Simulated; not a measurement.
All-electron atom: Al in [Ne] 3s2 3p1.

Calculated with a radial shooting solver on a logarithmic mesh with Libxc functionals: Dirac Kohn-Sham, PW91, spin-unpolarised, spherical densities, point nucleus; open shells fill j = l - 1/2 first.

Energy parts (eV):
| part | energy |
|---|---|
| total | -6607.021 |
| kinetic | 6621.187 |
| electron-nucleus | -15799.804 |
| Hartree | 3076.574 |
| exchange-correlation | -504.977 |

Orbitals (lengths in bohr, moments of r in powers of bohr; <r^-3> diverges for s and p1/2; r(max) is where P^2 peaks):
| orbital | occ. | eigenvalue (eV) | <1/r> | <r^-3> | r(max) | small-component weight |
|---|---|---|---|---|---|---|
| 1s1/2 | 2 | -1511.770 | 12.63 | - | 0.07835 | 2.11e-03 |
| 2s1/2 | 2 | -108.2062 | 2.341 | - | 0.4965 | 2.86e-04 |
| 2p1/2 | 2 | -70.0706 | 2.218 | - | 0.4270 | 2.65e-04 |
| 2p3/2 | 4 | -69.6281 | 2.208 | 35.61 | 0.4286 | 2.63e-04 |
| 3s1/2 | 2 | -7.7883 | 0.5305 | - | 2.082 | 2.91e-05 |
| 3p1/2 | 1 | -2.7491 | 0.3901 | - | 2.633 | 1.71e-05 |
| 3p3/2 | 0 | -2.7327 | 0.3888 | 1.345 | 2.640 | 1.70e-05 |

The highest occupied level is 3p1/2 at -2.749 eV. The density falls to 0.001 e/bohr^3 at r = 4.54 bohr. Summed over all electrons, <r^2> = 33.22 bohr^2, which gives a Langevin (diamagnetic) susceptibility term of -26.3 x 10^-6 cm^3/mol.

Run time: the run behind this took 0.07 s of wall time on one thread (processor not recorded).
